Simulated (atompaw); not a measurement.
Scattering properties, PAW (atompaw) potential for Cm (Z = 96)

atompaw 4.2.0.5 input, output lines left out:

```
Cm 96
GGA-PBE scalarrelativistic loggrid 2001 logderivrange -6 5 276
7 7 6 5 0 0
7 1 0
6 2 1
5 3 7
0 0 0
c
c
c
c
c
v
v
c
c
c
c
v
v
c
c
c
v
c
v
3
3.00 2.70 2.40 1.75
n
n
y
1.35
n
y
0.5
n
custom polynom gramschmidtortho sinc
4 0 vpsmatchnc
1.75
2.25
2.40
3.00
3.00
3.00
1.05
1.05
```

The phase is arctan(r·u′/u) with u = r·R(r), unwrapped; energies in Ry, scanned from -6 to 5 Ry. A pole is an energy at which the radial function vanishes at the test radius. The pseudo phase is shifted by a multiple of π to meet the all-electron one at the reference energy, and phase errors are pseudo minus all-electron; the curves can meet again beyond the range given. Levels narrower than the energy grid can be missing from the lists of poles. Where the grid stepped over a known ghost or core level, its pole and its step of π were put in at the level’s energy.

Q: For each channel, where are the poles, and over which energies does the pseudopotential scatter like the atom?

A:

| channel | radius (bohr) | reference energy (Ry) | poles, all-electron | poles, pseudo | unbroken range about the reference energy with phases within 0.05 rad | phase error 1 Ry above the reference energy (rad) |
| --- | --- | --- | --- | --- | --- | --- |
| s | 3.02 | -0.33 | -4.09, 2.01 | -4.09, -0.74, 2.01 | above -0.7 | +0.000 |
| p | 3.02 | -0.08 | -1.75, 3.82 | -1.75, 1.05 | below 0.5 | -1.104 |
| d | 3.02 | -0.15 | 0.74 | 0.74 | below 3.0 | -0.000 |
| f | 3.02 | -0.50 | -0.44, 3.70 | -0.44, 3.71 | the whole range | +0.000 |

Note: ghost state, extra bound levels that the all-electron valence spectrum of the same l lacks: s at -10.0 eV. A true bound ghost makes a file unfit for plane-wave use.

Phases in the p channel:

```csv
E (Ry),all-electron,pseudo
-6.00,1.426,1.425
-5.76,1.422,1.421
-5.52,1.418,1.417
-5.28,1.414,1.413
-5.04,1.409,1.408
-4.80,1.404,1.403
-4.56,1.398,1.397
-4.32,1.392,1.390
-4.08,1.384,1.383
-3.84,1.376,1.374
-3.60,1.365,1.363
-3.36,1.353,1.350
-3.12,1.336,1.333
-2.88,1.313,1.310
-2.64,1.276,1.273
-2.40,1.202,1.198
-2.16,0.913,0.905
-1.92,-1.247,-1.247
-1.68,-1.618,-1.619
-1.44,-1.708,-1.709
-1.20,-1.757,-1.758
-0.96,-1.796,-1.798
-0.72,-1.834,-1.836
-0.48,-1.877,-1.878
-0.24,-1.930,-1.930
0.00,-2.001,-2.001
0.24,-2.104,-2.109
0.48,-2.273,-2.310
0.72,-2.574,-2.859
0.96,-3.095,-4.336
1.20,-3.690,-5.181
1.44,-4.077,-5.954
1.68,-4.289,-6.751
1.92,-4.414,-7.185
2.16,-4.494,-7.399
2.40,-4.551,-7.521
2.64,-4.593,-7.600
2.88,-4.626,-7.655
3.12,-4.653,-7.696
3.36,-4.676,-7.729
3.60,-4.696,-7.755
3.84,-4.714,-7.777
4.08,-4.731,-7.795
4.32,-4.747,-7.812
4.56,-4.763,-7.827
4.80,-4.779,-7.840
```

Cost: the atompaw run behind this took 15 s (wall time) on one thread (processor not recorded).
